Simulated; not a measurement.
The gradient vanishes at this geometry of BaH2 (point group D∞h).

```xyz
3

Ba     0.0000     0.0000     0.0000
H      0.0000     0.0000     2.4388
H      0.0000     0.0000    -2.4388
```
Charge 0, spin multiplicity 1.

### Question
A frequency calculation with Hartree-Fock/def2-TZVP with def2 ECPs, restricted as run follows. What does it show?

### Answer
Saddle of order 2, 278i, 278i cm⁻¹. Modes (cm⁻¹): 278i, 278i, 908, 1111. The lowest imaginary mode moves mainly H2, H3. Stepping along it and relaxing lowers the energy by 4.81 kcal/mol: the bonds are kept, in a shape that is bent, 121° (that point against this one: Ba–H 2.34 against 2.44 Å; sorted bond angles differing by up to 59°), and the point group is then C2v (minimum).
